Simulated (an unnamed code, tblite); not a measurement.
Series MgX2: vertical triplet (eV) at several levels, gas phase, relaxed structures; the unnamed code, xTB through tblite. Core potentials for I in the def2 sets, no spin–orbit coupling. xTB has no spin-polarisation term. A dash marks a value that wasn't run or was left out as unsound. The structures are stationary points that may keep the symmetry of their start. Remarks come from the PBE and PBE0 runs and from stability tests at other levels; not every state was tested. HOMO above LUMO (over both spins in singlets and doublets, within one spin in higher multiplets; at PBE or PBE0), or a gap under 0.15 eV within one spin, warns that the state may not be the lowest or that an electron is smeared out.

```json
{"species": "MgBr2", "state": "singlet", "geometry": "r2SCAN-D4/def2-TZVP", "GFN1-xTB": "3.98", "GFN2-xTB": "3.63", "PBE-D4/def2-TZVP": "4.59", "r2SCAN-D4/def2-TZVP": "4.95", "remarks": "gap within one spin near zero at PBE or PBE0 (triplet)"}
{"species": "MgH2", "state": "singlet", "geometry": "PBE0-D4/def2-TZVP", "GFN1-xTB": "–", "GFN2-xTB": "4.58", "PBE-D4/def2-TZVP": "4.57", "r2SCAN-D4/def2-TZVP": "4.68", "remarks": "–"}
{"species": "MgI2", "state": "singlet", "geometry": "r2SCAN-D4/def2-TZVP", "GFN1-xTB": "4.29", "GFN2-xTB": "4.08", "PBE-D4/def2-TZVP": "–", "r2SCAN-D4/def2-TZVP": "4.30", "remarks": "gap within one spin near zero at PBE or PBE0 (triplet), HOMO above LUMO (triplet)"}
{"species": "MgCl2", "state": "singlet", "geometry": "PBE0-D4/def2-TZVP", "GFN1-xTB": "4.20", "GFN2-xTB": "3.04", "PBE-D4/def2-TZVP": "5.11", "r2SCAN-D4/def2-TZVP": "5.46", "remarks": "gap within one spin near zero at PBE or PBE0 (triplet)"}
{"species": "Mg(CN)2 (MgC2N2)", "state": "singlet", "geometry": "PBE0-D4/def2-SVP", "GFN1-xTB": "4.91", "GFN2-xTB": "3.36", "PBE-D4/def2-TZVP": "5.46", "r2SCAN-D4/def2-TZVP": "5.56", "remarks": "–"}
{"species": "Mg(OH)2 (MgO2H2)", "state": "singlet", "geometry": "r2SCAN-D4/def2-TZVP", "GFN1-xTB": "4.58", "GFN2-xTB": "–", "PBE-D4/def2-TZVP": "4.59", "r2SCAN-D4/def2-TZVP": "4.87", "remarks": "gap within one spin near zero at PBE or PBE0 (triplet)"}
{"species": "Mg(CCH)2 (C4H2Mg)", "state": "singlet", "geometry": "PBE-D4/def2-SVP", "GFN1-xTB": "5.18", "GFN2-xTB": "3.75", "PBE-D4/def2-TZVP": "4.69", "r2SCAN-D4/def2-TZVP": "4.54", "remarks": "gap within one spin near zero at PBE or PBE0 (triplet)"}
{"species": "Mg(SiH3)2 (MgSi2H6)", "state": "singlet", "geometry": "r2SCAN-D4/def2-TZVP", "GFN1-xTB": "3.25", "GFN2-xTB": "2.53", "PBE-D4/def2-TZVP": "3.33", "r2SCAN-D4/def2-TZVP": "3.37", "remarks": "–"}
{"species": "MgMe2 (C2H6Mg)", "state": "singlet", "geometry": "B3LYP-D4/def2-TZVP", "GFN1-xTB": "3.73", "GFN2-xTB": "2.49", "PBE-D4/def2-TZVP": "3.85", "r2SCAN-D4/def2-TZVP": "3.97", "remarks": "–"}
{"species": "Mg(OMe)2 (C2H6MgO2)", "state": "singlet", "geometry": "r2SCAN-D4/def2-SVP", "GFN1-xTB": "3.19", "GFN2-xTB": "1.34", "PBE-D4/def2-TZVP": "3.72", "r2SCAN-D4/def2-TZVP": "3.97", "remarks": "gap within one spin near zero at PBE or PBE0 (triplet)"}
{"species": "Mg(vinyl)2 (C4H6Mg)", "state": "singlet", "geometry": "PBE0-D4/def2-SVP", "GFN1-xTB": "3.78", "GFN2-xTB": "2.55", "PBE-D4/def2-TZVP": "3.93", "r2SCAN-D4/def2-TZVP": "3.89", "remarks": "–"}
```

(1) Estimate the column for PBE0-D4/def2-TZVP.

(1) MgBr2 5.08; MgH2 4.79; MgI2 4.41; MgCl2 5.63; Mg(CN)2 (MgC2N2) 5.62; Mg(OH)2 (MgO2H2) 5.15; Mg(CCH)2 (C4H2Mg) 4.64; Mg(SiH3)2 (MgSi2H6) 3.54; MgMe2 (C2H6Mg) 4.10; Mg(OMe)2 (C2H6MgO2) 4.34; Mg(vinyl)2 (C4H6Mg) 4.01.

Over the 8 species that have every level, the mean is 4.03 at GFN1-xTB, 2.84 at GFN2-xTB, 4.33 at PBE-D4/def2-TZVP, 4.46 at r2SCAN-D4/def2-TZVP, 4.62 at PBE0-D4/def2-TZVP.

Timing, on various AMD EPYC, Arm Neoverse and Intel Xeon processors: PBE-D4/def2-TZVP single point in the unnamed code (31 runs, 3 to 11 atoms), 0.15 to 28 s each on 4 threads; B3LYP-D4/def2-TZVP relaxation in the unnamed code (9 atoms), 3.7 s on 4 threads; r2SCAN-D4/def2-TZVP relaxation in the unnamed code (4 runs, 3 to 9 atoms), 3.1 to 12 s each on 4 threads; r2SCAN-D4/def2-TZVP single point in the unnamed code (33 runs, 3 to 11 atoms), 0.4 to 35 s each on 4 threads; PBE0-D4/def2-SVP relaxation in the unnamed code (2 runs, 5 to 11 atoms), 4.7 to 38 s each on 4 threads. Each time covers all that its run computed. The hosts were shared, and the unnamed code was a development build.
